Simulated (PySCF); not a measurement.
Isomers of C4H13NOSi2. Computed with PBE0-D3(BJ)/def2-SVP geometry optimisation, gas phase (PySCF 2.14.0). One conformer each; no zero-point energy, no entropy. No frequencies were run at this level. Point groups hold within 0.08 Å.

**Question.** Order them by energy at this level, lowest first, and give relative energies in kcal/mol.
A. `[CH3:1][O:2][CH2:3][Si@H:4]1[CH2:5][CH2:6][SiH2:7][NH:8]1` with C1–O2–C3–Si4 180°, O2–C3–Si4–C5 -46°, C3–Si4–C5–C6 145°, Si4–C5–C6–Si7 -34°, C5–C6–Si7–N8 29°, C6–Si7–N8–Si4 -12°
B. `[CH3:1][O:2][SiH2:3][N:4]([SiH3:5])[CH:6]1[CH2:7][CH2:8]1` with C1–O2–Si3–N4 162°, O2–Si3–N4–Si5 104°, Si3–N4–C6–C7 -133°

**Answer.** A (0.0), B (11.6).

As drawn, the lower has an N–H bond and an Si–C bond, which the higher lacks; the higher has a three-membered ring and an Si–O bond, which the lower lacks.

```
                SMILES      E (Eh)  E rel (kcal/mol)  dipole (D)  point group       A, B, C (MHz)
  COC[Si@H]1CC[SiH2]N1  -868.29630               0.0        1.57           C1  2509, 790.0, 770.9
CO[SiH2]N([SiH3])C1CC1  -868.27780              11.6        1.21           C1  1890, 959.9, 712.8
```

Cost: of two timed runs behind this (PBE0-D3(BJ)/def2-SVP geometry optimisation; inputs of 21 atoms), the shorter took 2.2 min of wall time and the longer 11 min, on one thread of Intel Xeon Platinum 8488C (where recorded). Some hosts were shared with other jobs.
